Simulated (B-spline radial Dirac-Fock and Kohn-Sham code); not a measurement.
## K-line shifts caused by a second vacancy in Fm⁵⁺

System: the Fm⁵⁺ ion, configuration [Rn] 5f9.

Method: ΔSCF Dirac-Fock with Breit, self-energy and vacuum polarisation, finite nucleus, configuration average. Computed with a radial B-spline solver. Each two-hole energy is an average over J within one jj subconfiguration, not an observable level; in light atoms, where LS coupling holds, the j-resolved values are not observed lines, and for a K spectator the Kα1 hypersatellite is nearly forbidden. Correlation energy is missing from these numbers.

Lines without a spectator: Kα2 (K-L2) 115277.2 eV, Kα1 (K-L3) 121051.6 eV, Kβ3 (K-M2) 135132.0 eV, Kβ1 (K-M3) 136501.9 eV. Shifts in eV with one spectator hole (a dash: not computed, or left out as unreliable):

```
spectator hole      Kα2      Kα1      Kβ3      Kβ1
        K (1s)  +1639.3  +1892.5  +2164.3  +2225.8
    L2 (2p1/2)   +244.3   +369.9        –   +607.3
    L3 (2p3/2)   +116.7   +152.9   +337.7        –
    M2 (3p1/2)        –    +65.9   +105.3   +127.3
    M3 (3p3/2)   +20.82        –    +65.8    +71.1
    M4 (3d3/2)    +5.32    +4.03        –        –
    M5 (3d5/2)    -1.22    +5.41        –        –
```

Run: 61 s of CPU time on 1 thread of Neoverse-V1 (shared host), peak memory 0.64 GiB.
